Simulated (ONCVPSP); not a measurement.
**What one change does to a pseudopotential (Cm, ONCV)**

curium, optimised norm-conserving Vanderbilt (ONCV), made with ONCVPSP 4.0.1 (PBEsol, scalar-relativistic). Core [Xe] 4f14 5d10, reference 5f7 6s2 6p6 6d1 7s2. Waves: 6s+7s: rc 1.90 bohr, ncon 4, nbas 7, qcut 5.3 1/bohr, 2 projectors; 6p: rc 2.50 bohr, ncon 4, nbas 9, qcut 4.7 1/bohr, 1 projector; 6d: rc 3.20 bohr, ncon 4, nbas 9, qcut 5.6 1/bohr, 1 projector; 5f: rc 1.20 bohr, ncon 4, nbas 8, qcut 10.2 1/bohr, 3 projectors, debl 0.8 Ha. Local part: polynomial inside 1.00 bohr (lpopt 5, dvloc0 0 Ha). Core correction: Teter function, fcfact 3.25, rcfact 1.25.

Change: f: qcut 8.6.

Cutoffs: the cutoffs (Ha) at which the residual kinetic energy of the hardest occupied pseudo-wave falls to 1 and 0.1 mHa per electron; they do not see the model core or the augmentation charge, which bear on the density cutoff. Errors are all-electron minus pseudo energies relative to the spin-unpolarised reference configuration.

Task: Predict the effect on cutoff, ghosts and configuration errors.

Result: The potential gets harder (80 Ha and 180 Ha → 177 Ha and 205 Ha); both files keep a bound ghost (d, f, p, s); of the 3 tests that both files solve, the error grows in 1 and shrinks in 0 by more than 15 % and 0.3 meV (median size 11.9 → 11.9 meV).

| quantity | base | changed |
| --- | --- | --- |
| cutoff, loose | 80 Ha | 177 Ha |
| cutoff, tight | 180 Ha | 205 Ha |
| loose cutoff by channel | s 13 Ha, p 5.5 Ha, d 6.1 Ha, f 80 Ha | s 13 Ha, p 5.5 Ha, d 6.1 Ha, f 177 Ha |
| bound ghosts | s, p, d, f | s, p, d, f |
| GHOST(+) flags under 300 eV | none | none |
| tests with a reliable result | 3 of 4 | 3 of 4 |
| error for 5f7 6s2 6p6 6d1 7s1, meV [ΔE 7.18 eV] | -4.4 | -4.4 |
| error for 5f7 6s2 6p6 6d1 7s0, meV [ΔE 19.99 eV] | -12 | -12 |
| error for 5f6 6s2 6p6 6d2 7s1, meV [ΔE 13.99 eV] | +30 | +41 |
| s: phases at 1.92 bohr within 0.05 rad from the reference energy up to (Ha; the scan ends near 5) | to the end of the scan | to the end of the scan |
| p: phases at 2.53 bohr within 0.05 rad from the reference energy up to (Ha; the scan ends near 5) | 0.2 | 0.2 |
| d: phases at 3.26 bohr within 0.05 rad from the reference energy up to (Ha; the scan ends near 5) | n/a | n/a |
| f: phases at 1.22 bohr within 0.05 rad from the reference energy up to (Ha; the scan ends near 5) | to the end of the scan | to the end of the scan |
| rms error of d²Exc/dni dnj with the model core, mHa | 2.13 | 2.17 |

 A true bound ghost makes a file unfit for plane-wave use even where its test errors are small: the radial tests pick states by their node count and pass the ghost by.

Cost: two timed runs behind this needed 7.9 s of wall time each, on one thread (processor not recorded).
